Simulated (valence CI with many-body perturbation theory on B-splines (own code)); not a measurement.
Results of a calculation; reference values are marked as such.
Hyperfine factors and g values of Rg⁴⁶⁺

Method: configuration interaction combined with many-body perturbation theory (CI+MBPT): five valence electrons over a frozen Dirac-Fock core [Kr] 4d10 4f14, a basis of 9 s, 9 p, 8 d, 6 f, 3 g, 1 h functions for each j, with the one-electron correlation potential Σ1 (screened to all orders), the two-electron term Σ2, the three-electron term Σ3, Breit, model QED; selected single and double excitations, second order for the rest (own B-spline code, finite nucleus).

The last digits are not significant, and no measured levels were compared; by estimate large intervals hold to a few tenths of a per cent, small ones and those within an open d or f shell to about a per cent. The list stops below the first excitations out of the core. The start configuration was taken from a lighter ion of the sequence.

A/g_I is the dipole constant over the nuclear g factor μ/I (μ in nuclear magnetons, uniformly magnetised nucleus), B/Q the quadrupole constant per barn. Both hold the static response of the core; the bare values leave it out. Large factors of s and p1/2 electrons are usually good to 5 to 10 %; those of open d and f shells near neutrality can be off by tens of per cent, and small factors of p3/2, d and f electrons come from cancelling terms and can be off by a factor of two or in sign, in half-filled shells by more. B is blank for J = 1/2, where it vanishes, and for nearly pure S terms. Energies count from the lowest level.

Levels are named by their leading jj configuration (3d3/2^4 stands for four electrons in 3d with j = 3/2), which in mixed levels can hold well under half, so a name can repeat and another be missing.

| Level | E (eV) | g | A/g_I (MHz) | A/g_I bare | B/Q (MHz/b) | B/Q bare |
| --- | --- | --- | --- | --- | --- | --- |
| (5s^2 5p1/2^2 5p3/2) J=3/2 | 0.00 | 1.338 | 74200 | 68700 | 187000 | 179000 |
| (5s^2 5p1/2^2 5d3/2) J=3/2 | 166.45 | 0.789 | 40900 | 38500 | 35300 | 32100 |
| (5s^2 5p1/2^2 5d5/2) J=5/2 | 214.97 | 1.199 | 13500 | 12800 | 23400 | 20100 |
| (5s^2 5p1/2 5p3/2^2) J=3/2 | 246.73 | 1.463 | -384000 | -375000 | 11600 | 11200 |
| (5s^2 5p1/2 5p3/2^2) J=5/2 | 251.02 | 1.195 | 533000 | 513000 | 384 | 424 |
| (5s^2 5p1/2 5p3/2^2) J=1/2 | 257.09 | 0.658 | 2370000 | 2290000 |  |  |
| (5s 5p1/2^2 5p3/2^2) J=5/2 | 357.35 | 1.468 | 1180000 | 1130000 | 31900 | 30700 |

Run time: the run behind this took 2 min (wall time) on one thread of Arm Neoverse V1. The host was shared, so the time is rough.
